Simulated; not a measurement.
Reactions of C$_{2}$H$_{8}$N$_{2}$Si (`CN(C)[Si]N`).

Program: an electronic-structure code. Geometries: PBE0-D4/def2-TZVP. ΔE: electronic, gas phase. CCSD(T)/CBS is the MP2 limit (def2-TZVPP, def2-QZVPP) plus CCSD(T) − MP2 in def2-TZVPP, frozen cores. This one scheme is used for every species, atoms too. Functionals use def2-TZVPP. B3LYP here is the variant with VWN-RPA as its local correlation; programs differ in this. No spin–orbit coupling; open shells (•) take unrestricted orbitals. Spin–orbit coupling would lower the free atoms: a little for C, Si. Each species was taken in one conformer, which may not be the lowest.

```csv
reaction,B3LYP-D4 (kJ/mol),ωB97X-V (kJ/mol),CCSD(T)/CBS(def2) (kJ/mol)
`CN(C)[Si]N` → `NC(N)=C[SiH3]`,85,81,91
`CN(C)[Si]N` → 2 C• + 8 H• + 2 N• + Si•,4833,4827,4804
`CN(C)[Si]N` + `OC1=N[SiH2]S1` → `CN(C)[Si]O` + `NC1=N[SiH2]S1`,-54,-50,-51
`CN(C)[Si]N` + CH₄ → `C[Si]N(C)C` + NH₃,105,103,99
`CN(C)[Si]N` → `NC/N=C/[SiH3]`,182,174,181
`CN(C)[Si]N` + H₂O → `CN(C)[Si]O` + NH₃,-39,-38,-35
`CN(C)[Si]N` + HCl → `CN(C)[Si]Cl` + NH₃,-53,-50,-52
`CN(C)[Si]N` + H₂ → `CN(C)[SiH]` + NH₃,71,70,68
`CN(C)[Si]N` → `C1NC[SiH2]N1`,67,40,56
`CN(C)[Si]N` → `C=N[SiH2]NC`,35,31,35
```

Largest T1 diagnostic: 0.015, for `CN(C)[SiH]`.

Wall-clock times of runs on species here (2 to 14 atoms): CCSD(T)/def2-QZVPP single point (5 runs), 0.15 to 10 s each on 2 threads; CCSD(T)/def2-TZVPP single point (16 runs), 0.1 s to 4.5 min each on 2 to 4 threads. They ran on various AMD EPYC, Arm Neoverse and Intel Xeon processors (where recorded). Some hosts were shared, and the program was a development build.
